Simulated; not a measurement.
Results of a calculation; reference values are marked as such.
Species: neutral nobelium. Configuration: [Rn] 5f14 7s2. Code: a radial shooting solver on a logarithmic mesh with Libxc functionals. Model: Dirac Kohn-Sham, PBE, spin-unpolarised, spherical densities, finite nucleus; Fermi nuclear charge, rms radius 5.9 fm (estimated from 0.836 A^(1/3) + 0.57 fm).

Radial electron density D(r) = 4 pi r^2 rho(r):

| r (bohr) | D(r) (e/bohr) |
|---|---|
| 0.001296 | 55.04 |
| 0.001521 | 65.26 |
| 0.001785 | 76.72 |
| 0.002095 | 89.31 |
| 0.002458 | 102.8 |
| 0.002885 | 116.8 |
| 0.003386 | 130.8 |
| 0.003973 | 143.8 |
| 0.0047 | 155.7 |
| 0.005515 | 164.1 |
| 0.006472 | 168.7 |
| 0.007595 | 169.2 |
| 0.008913 | 165.6 |
| 0.01046 | 159.0 |
| 0.01227 | 151.6 |
| 0.0144 | 146.5 |
| 0.0169 | 146.8 |
| 0.02 | 155.0 |
| 0.02347 | 169.6 |
| 0.02754 | 186.7 |
| 0.03232 | 199.6 |
| 0.03792 | 201.8 |
| 0.0445 | 191.8 |
| 0.05222 | 175.9 |
| 0.06129 | 165.7 |
| 0.07192 | 170.7 |
| 0.08508 | 188.8 |
| 0.09984 | 201.3 |
| 0.1172 | 192.3 |
| 0.1375 | 163.6 |
| 0.1613 | 137.5 |
| 0.1893 | 134.2 |
| 0.2222 | 147.5 |
| 0.2607 | 150.4 |
| 0.306 | 126.6 |
| 0.362 | 87.55 |
| 0.4248 | 62.18 |
| 0.4985 | 55.28 |
| 0.585 | 54.99 |
| 0.6865 | 50.07 |
| 0.8056 | 40.26 |
| 0.9453 | 30.24 |
| 1.109 | 22.31 |
| 1.302 | 16.02 |
| 1.54 | 10.51 |
| 1.807 | 6.408 |
| 2.121 | 3.633 |
| 2.489 | 2.052 |
| 2.921 | 1.261 |
| 3.427 | 0.8567 |
| 4.022 | 0.5882 |
| 4.72 | 0.3670 |
| 5.539 | 0.1952 |
| 6.552 | 0.08200 |
| 7.689 | 0.02862 |
| 9.023 | 0.007671 |
| 10.59 | 0.001514 |
| 12.43 | 0.0002121 |

D(r) has 5 maxima, at r = 0.00712, 0.0361, 0.102, 0.247, 0.549 bohr, and minima at 0.0155, 0.0633, 0.178, 0.515 bohr, inside which lie 2.13, 10.74, 30.25, 64.26 electrons.

The run behind this took 0.21 s on one thread (processor not recorded).
